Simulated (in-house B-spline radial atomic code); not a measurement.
The numbers below are computed, except where a source is named.
## C6 from the polarisability at imaginary frequency: Fl²⁺

TDHF linear response of the closed shell [Rn] 5f14 6d10 7s2, from an all-electron radial atomic-structure program (B-spline basis); scalar-relativistic (spin-free one-electron X2C), finite nucleus, no spin-orbit coupling; shells from n = 5 respond.

The dispersion coefficient of two like species is C6 = (3/π) ∫ α(iu)² du from 0 to ∞.

```
u (hartree)  α(iu) (bohr³)
          0          13.12
      0.156          12.56
      0.364          10.72
      0.624          8.353
       1.04          5.759
       1.56          3.921
       2.34          2.476
       3.64          1.401
        5.2         0.8549
       7.79         0.4742
         13          0.212
         26        0.06423
```

Problem. Fit one oscillator, α(iu) = α(0)/(1 + u²/ω²), through u = 1.56 and estimate C6.

Solution. From α(0)/α(iu) − 1 = 13.12/3.921 − 1 = 2.3461, ω = u/√2.3461 = 1.0185 hartree (27.7 eV). London's formula gives C6 = (3/4) α(0)² ω = 0.75 × 13.12² × 1.0185 = 131.5 hartree·bohr⁶, and the oscillator holds f = α(0) ω² = 13.61 electrons, of a sum of oscillator strengths of 57.8.

Problem. How does that compare with the full integral?

Solution. The program's quadrature over all excitations gives C6 = 120.7, so the single oscillator is off by +8.9 %. At the last point the fit gives α = 0.0201 against 0.0642: higher excitations, and deeper shells where there are any, keep the true curve higher at large u.

The calculation behind this took 2.6 s (wall time) on one thread of AMD EPYC 9R45 (Zen 5). The host was shared, so the time is rough.
